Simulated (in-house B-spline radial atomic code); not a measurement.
# Fm VI (Fm5+): [Rn] 5f9

Level of theory: Dirac-Kohn-Sham LC-wPBE, spherical fractional occupations, Fermi nucleus of rms radius 5.88517 fm; calculated with a B-spline radial code for spherical atoms.

Z_r = [3n² - l(l+1)]/(2<r>); Z_e = n√(-2ε); the last column is Slater's effective charge. Values are occupation-weighted means over j. An effective charge above Z reflects the relativistic contraction of the inner shells.

| shell | electrons | ε (eV) | <r> (bohr) | Z_r | Z_e | Slater |
| --- | --- | --- | --- | --- | --- | --- |
| 1s | 2 | -142210 | 0.01201 | 124.92 | 102.24 | 99.70 |
| 2s | 2 | -27500 | 0.04948 | 121.26 | 89.92 | 95.85 |
| 2p | 6 | -22741 | 0.04709 | 106.17 | 81.77 | 95.85 |
| 3s | 2 | -7176.5 | 0.1294 | 104.32 | 68.90 | 88.75 |
| 3p | 6 | -5855.5 | 0.1344 | 93.00 | 62.24 | 88.75 |
| 3d | 10 | -4602.6 | 0.1246 | 84.24 | 55.18 | 78.85 |
| 4s | 2 | -1967.7 | 0.2791 | 85.98 | 48.10 | 72.25 |
| 4p | 6 | -1530 | 0.3018 | 76.22 | 42.42 | 72.25 |
| 4d | 10 | -1067.9 | 0.315 | 66.67 | 35.44 | 60.85 |
| 4f | 14 | -638.48 | 0.3051 | 58.99 | 27.40 | 49.45 |
| 5s | 2 | -508.22 | 0.5672 | 66.11 | 30.56 | 42.35 |
| 5p | 6 | -365.47 | 0.6372 | 57.29 | 25.91 | 42.35 |
| 5d | 10 | -209.47 | 0.7394 | 46.66 | 19.62 | 28.85 |
| 6s | 2 | -127.4 | 1.214 | 44.48 | 18.36 | 14.60 |
| 6p | 6 | -89.503 | 1.451 | 36.53 | 15.39 | 14.60 |
| 5f | 9 | -70.414 | 0.9947 | 31.67 | 11.37 | 19.20 |

The least bound orbital is 5f7/2 at -69.42 eV, while the most diffuse is 6p3/2 (<r> = 1.519 bohr against 1.004 bohr): energy order and size order differ.

Spin-orbit splittings of the orbital energies (j = l + 1/2 above j = l - 1/2 when positive): 2p 5845 eV, 3p 1376 eV, 3d 264.4 eV, 4p 373.6 eV, 4d 66.34 eV, 4f 18.43 eV, 5p 96.94 eV, 5d 14.51 eV, 6p 18.27 eV, 5f 2.32 eV.

For the 1s electron the small component carries 15.5 % of the norm, the zero-frequency Breit interaction raises the level by 688.2 eV, self-energy by 497 eV, and vacuum polarisation lowers it by 141.4 eV.

The density falls to 0.001 bohr⁻³ at 3.05 bohr; Σ<r²> = 41.448 bohr² gives, by the non-relativistic formula and without the paramagnetism of open shells, a Langevin diamagnetic susceptibility of -32.83×10⁻⁶ cm³/mol.

Caution: exact exchange at fractional occupations of open shells leaves self-interaction of up to several eV.

Time and hardware: the run behind this took 12 s of wall time on one thread (processor not recorded).
